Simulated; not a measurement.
The numbers below are computed, except where a source is named.
Mean orbital radii <r> (bohr) of the francium ion Fr+, [Rn], at several levels of relativity; Dirac values are averaged over j with weights 2j + 1. Spin-unpolarised spherical Kohn-Sham, PBEsol, point nucleus unless stated (finite: rms radius 5.6951 fm), a radial shooting solver on a logarithmic mesh with Libxc functionals. A level marked "c x" has the speed of light scaled by that factor and shares open shells by 2j + 1; other Dirac levels either fill j = l - 1/2 first or share by 2j + 1.

shell  non-rel.  scalar-rel.  Dirac, 2j+1 shares, finite nucleus  Dirac, c x 0.75  change of magnitude, last against first (%)
3s       0.1825       0.1605                              0.1599           0.1370                                       -24.97
3p       0.1734       0.1635                              0.1622           0.1521                                       -12.29
3d       0.1506       0.1484                              0.1484           0.1472                                        -2.25
4s       0.3942       0.3502                              0.3502           0.3056                                       -22.47
4p       0.3950       0.3752                              0.3733           0.3538                                       -10.43
4d       0.3945       0.3915                              0.3917           0.3912                                        -0.83
4f       0.3897       0.3972                              0.3977           0.4070                                        +4.44
5s       0.8397       0.7495                              0.7507           0.6589                                       -21.53
5p       0.8851       0.8475                              0.8444           0.8080                                        -8.72
5d        1.022        1.034                               1.037            1.060                                        +3.74
6s        1.979        1.759                               1.764            1.532                                       -22.57
6p        2.289        2.233                               2.227            2.176                                        -4.92

Run times: 4 timed runs behind this needed 0.14 to 0.21 s of wall time each, on one thread (processor not recorded).
